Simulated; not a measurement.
Reactions of `C[NH][Al]([OH])[F]`.

Gas-phase electronic energies from the program, PBE0-D4/def2-TZVP geometries. CCSD(T)/CBS is the MP2 limit (def2-TZVPP, def2-QZVPP) plus CCSD(T) − MP2 in def2-TZVPP, frozen cores. This one scheme is used for every species. For Se outer-core shells are correlated without core-valence functions, which leaves a few kJ/mol of doubt a bond. Scalar relativity is left out up to krypton. One conformer a species, not always the lowest.

```tsv
reaction	HF/CBS(def2) (kJ/mol)	CCSD(T)/CBS(def2) (kJ/mol)
`C[NH][Al]([OH])[F]` + H₂S → `C[NH][Al]([OH])[SH]` + H–F	93	73
`C[NH][Al]([OH])[F]` + H₂O → `C[NH][Al]([OH])[OH]` + H–F	61	54
`C[NH][Al]([OH])[F]` + `BO` → `B[O][Al]([OH])[F]` + CH₃NH₂	-57	-39
`C[NH][Al]([OH])[F]` + H₂Se → `[OH][Al]([F])[SeH]` + CH₃NH₂	-27	-29
`C[NH][Al]([OH])[F]` + HCl → `C[NH][Al]([F])[Cl]` + H₂O	-30	-30
```

Largest T1 diagnostic: 0.014, for `BO`.

Wall times of runs on species here: MP2/def2-QZVPP single point (7 runs), 4.9 to 29 s each. They ran on 2 to 4 threads of various Arm Neoverse and Intel Xeon processors (where recorded). Some shared hosts; development build.
